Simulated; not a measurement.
Consider the formal exchange of groups at the Si–C bond: `N/C([SiH3])=C\O` + `N=C=CF` → `N=C=C[SiH3]` + `N/C(F)=C\O`.

Computed with an electronic-structure code on PBE0-D4/def2-TZVP structures; ΔE is electronic, products minus reactants. CBS: MP2 limit from def2 TZ/QZ plus the TZ coupled-cluster correction, frozen cores. Double bonds are as drawn, so ΔE can hold a change between cis and trans. Functionals use def2-TZVPP. B3LYP here is the variant with VWN-RPA as its local correlation; programs differ in this. One conformer a species, not always the lowest.

```json
{"level": "ωB97X-V", "ΔE (kJ/mol)": "-74.7"}
{"level": "ωB97M-V", "ΔE (kJ/mol)": "-75.1"}
{"level": "PBE0", "ΔE (kJ/mol)": "-76.9"}
{"level": "B3LYP", "ΔE (kJ/mol)": "-76.0"}
{"level": "MP2/def2-TZVPP", "ΔE (kJ/mol)": "-76.7"}
{"level": "SCS-MP2/def2-TZVPP", "ΔE (kJ/mol)": "-73.7"}
{"level": "CCSD/def2-TZVPP", "ΔE (kJ/mol)": "-72.4"}
{"level": "SCS-MP2/def2-QZVPP", "ΔE (kJ/mol)": "-73.5"}
```

What does CCSD(T)/CBS give? (An estimate is asked.)

Computed: -71.0 kJ/mol. The listed levels differ from it by -3.7, -4.1, -5.9, -5.0, -5.7, -2.7, -1.4, -2.5 kJ/mol.

Largest T1 diagnostic among the species: 0.015.

From PBE to PBE0 (25 % exact exchange), in def2-TZVPP and without D4, ΔE moves by −4.0 kJ/mol. In def2-TZVPP, CCSD(T) changes the Hartree–Fock value by +12.8 kJ/mol (the triples alone add +1.5 kJ/mol) and MP2 changes it by +6.9 kJ/mol.

CCSD(T)/CBS has its own doubt, a few kJ/mol and more with outer-core shells, so smaller differences from it don't rank the levels.

Wall times of runs on species here (6 to 12 atoms): PBE0-D4/def2-TZVPP single point (4 runs), 0.9 to 3.2 s each on 2 to 4 threads; B97M-V/def2-TZVPP single point (3 runs), 1.9 to 12 s each on 2 threads; PBE0-D4/def2-TZVP relaxation (4 runs), 16 to 38 s each on 2 to 4 threads; PBE0-D4/def2-TZVP vibrational analysis (3 runs), 27 s to 2.5 min each on 2 threads. They ran on Arm Neoverse V1 or Intel Xeon 6975P-C. The hosts were shared with other jobs. The program was a development build.
